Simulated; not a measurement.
Correlation energies from several functionals, in hartree. Species: H 1s1; Rn [Rn]. All-electron calculation, non-relativistic Kohn-Sham, PBE, spin-polarised, spherical densities, point nucleus. Program: a radial shooting solver on a logarithmic mesh with Libxc functionals. Every spin shell is full or empty, so the densities are truly spherical. Functionals are evaluated on that one density, not self-consistently.

functional           H       Rn
PW92         -0.021956  -8.9914
VWN5         -0.021915  -9.0269
PZ           -0.022096  -9.0018
Wigner               0  -4.6459
Chachiyo     -0.021983  -8.8947
PBE         -0.0057073  -5.3235
PBEsol      -0.0076592  -5.9524
P86         -0.0023858  -5.9824
PW91        -0.0063223  -5.7063
AM05         -0.019181  -8.4811
OP (B88)             0  -4.5787
TPSS                 0  -5.3212
SCAN                 0  -5.3452
r2SCAN               0  -5.3655
B95                  0  -6.6063

Of two timed runs behind this, the shorter took 0.1 s of wall time and the longer 0.42 s, on one thread (processor not recorded).
